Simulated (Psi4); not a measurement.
Cl6Pt, charge -2, singlet, geometry from GFN2-xTB (such geometries of metal compounds can be far from the true shape) (core potentials on Pt) (a gas-phase anion, which may not be bound at this level).

Here is a job for Psi4.
```
memory 2 GB

molecule mol {
-2 1
  Pt   -0.000000    0.000000    0.000000
  Cl    2.079927    0.862497   -0.735908
  Cl    0.743768    0.122523    2.245742
  Cl   -0.743768   -0.122523   -2.245742
  Cl   -2.079927   -0.862497    0.735908
  Cl   -0.855728    2.202872    0.163225
  Cl    0.855728   -2.202872   -0.163225
}

set basis def2-sv(p)
set reference rks

energy('pbe')
print_variables()
```

### Question
What is the computed number of basis functions (PBE/def2-SV(P) in Psi4)?

### Answer
133

### Question
Estimate the total energy that PBE/def2-SV(P) returns for this input.

### Answer
-2878.8018 Eh

### Question
Give the nuclear repulsion energy at the level PBE/def2-SV(P).

### Answer
1054.7804 Eh

A gas-phase anion may not be bound at this level; its values then depend on the basis.
